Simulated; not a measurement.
Input file:

```yaml
crystal:
  periodic: [false, false, false]
  atoms:
    - { symbol: W, position_ang: [0.0, 0.0, 0.0] }
    - { symbol: F, position_ang: [0.0, 0.0, 2.2] }
    - { symbol: F, position_ang: [1.85, 0.0, 0.0] }
    - { symbol: H, position_ang: [0.0, 1.72, 0.0] }
    - { symbol: H, position_ang: [-1.72, 0.0, 0.0] }
    - { symbol: F, position_ang: [0.0, -1.85, 0.0] }
    - { symbol: H, position_ang: [0.0, 0.0, -1.72] }
    - { symbol: Si, position_ang: [1.8209, -1.909, 0.8766] }
    - { symbol: H, position_ang: [1.167, -3.2128, 0.9412] }
    - { symbol: H, position_ang: [2.9443, -1.9743, -0.0536] }
    - { symbol: H, position_ang: [2.3091, -1.5439, 2.2032] }
    - { symbol: H, position_ang: [0.8645, -0.9063, 2.0736] }
basis:
  gaussian: { orbitals: def2-SVP }
hamiltonian:
  xc: pbe0
  dispersion: d4
relax:
  f_tol: 0.15
  max_steps: 25
  restrain:
    - { distance: [0, 7], at: 2.48, k: 30.0 }
    - { distance: [11, 1], at: 0.92, k: 30.0 }
    - { distance: [0, 1], at: 3.05, k: 30.0 }
    - { distance: [11, 7], at: 2.66, k: 30.0 }
```

Launched with:

```bash
$ dft run input.yaml --threads 4 --pin off --max-ram 5120MiB --backend cpu --events-out ev --progress --plain --runs-dir out
```

Hardware: 4 threads of Intel(R) Xeon(R) Platinum 8124M CPU @ 3.00GHz (Skylake/Cascade Lake), with other jobs on the host.

**Question.** Roughly how long does this run take, and how much memory?

**Answer.** 33 s, with a peak of 0.34 GiB, for 12 ionic steps.
